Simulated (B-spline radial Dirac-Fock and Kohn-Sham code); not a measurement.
Diagram lines of Rn⁵²⁺

System: radon as Rn⁵²⁺ in the configuration [Ar] 3d10 4s2 4p4.

These are calculated numbers from a radial B-spline solver; the model is Dirac-Fock energy differences between relaxed states, corrected for Breit and QED terms. A line energy is the difference of two single-hole energies; the list is a selection of electric-dipole transitions between resolved j subshells. Correlation energy is missing from these numbers.

```
line  energy (eV)  wavelength (Å)
 Kβ3      94388.8         0.13135
 Kα2      81083.5         0.15291
 Lγ5      16765.5         0.73952
 Lβ1      14443.9         0.85838
 Lβ4      14022.2         0.88420
  Lη      12990.6         0.95442
```
